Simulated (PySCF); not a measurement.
AgCl, charge +1, doublet, at a GFN2-xTB geometry (such geometries of metal compounds can be far from the true shape) (the multiplicity is a formal guess) (core potentials on Ag).

PySCF was given this input:
```python
from pyscf import gto, scf, dft

mol = gto.M(
    atom='''
Ag   -0.00000000   -0.00000000   -0.60768631
Cl    0.00000000    0.00000000    1.68007392
''',
    basis='def2-svp',
    ecp={'Ag': 'def2-svp'},
    charge=1,
    spin=1,
    verbose=4,
)

mf = dft.UKS(mol)
mf.xc = 'camb3lyp'
mf.kernel()
```

Problem. Predict the <S^2> from CAMB3LYP/def2-SVP (PySCF).

Solution. 0.753

Problem. Give the Mulliken (on the basis functions themselves) charges in atom order at the level CAMB3LYP/def2-SVP.

Solution. Ag1 0.74, Cl2 0.26

Problem. Predict the nuclear repulsion energy from CAMB3LYP/def2-SVP.

Solution. 74.7125 Eh

Problem. What is the computed HOMO energy (CAMB3LYP/def2-SVP)?

Solution. -16.88 eV

Problem. Estimate the total energy that CAMB3LYP/def2-SVP returns for this input.

Solution. -606.6501 Eh

These values belong to the state on which the SCF converged, which isn't shown to be the lowest.
